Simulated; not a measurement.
The numbers below are computed, except where a source is named.
Ir LII, 26 electrons, occupied as [Ar] 3d8 (the NIST ground configuration). Code: a radial shooting solver on a logarithmic mesh with Libxc functionals. Model: scalar-relativistic Kohn-Sham, PBE, spin-unpolarised, spherical densities, finite nucleus; Fermi nuclear charge, rms radius 5.4032 fm.

Unscreened Slater integrals over Kohn-Sham orbitals (eV). Empty in this configuration: 4s.

integral    value
F0(3d,3d)  149.08
F2(3d,3d)  76.654
F4(3d,3d)  49.486
F0(3d,3p)  138.79
F2(3d,3p)  66.752
G1(3d,3p)  71.940
G3(3d,3p)  47.917
F0(3d,3s)  138.40
G2(3d,3s)  56.266
F0(3d,2p)  189.63
F2(3d,2p)  56.197
G1(3d,2p)  52.207
G3(3d,2p)  30.039
F0(3d,4s)  84.628
G2(3d,4s)  8.2265
F0(3p,3p)  132.83
F2(3p,3p)  66.519
F0(3p,3s)  132.30
G1(3p,3s)  86.335
F0(3p,2p)  176.58
F2(3p,2p)  44.049
G0(3p,2p)  17.633
G2(3p,2p)  19.367
F0(3p,4s)  83.008
G1(3p,4s)  8.6797
F0(3s,3s)  132.07
F0(3s,2p)  173.15
G1(3s,2p)  17.547
F0(3s,4s)  82.900
G0(3s,4s)  6.6392
F0(2p,2p)  376.05
F2(2p,2p)  177.46
F0(2p,4s)  95.436
G1(2p,4s)  5.1845
F0(4s,4s)  67.640

Derived for the open shells (J is the average intra-shell exchange parameter used in DFT+U). 3d: Racah B = F2/49 - 5 F4/441 = 1.003 eV, C = 35 F4/441 = 3.927 eV, C/B = 3.91, F4/F2 = 0.646, J = (F2 + F4)/14 = 9.010 eV.

Time and hardware: the calculation behind this took 0.09 s on one thread (processor not recorded).
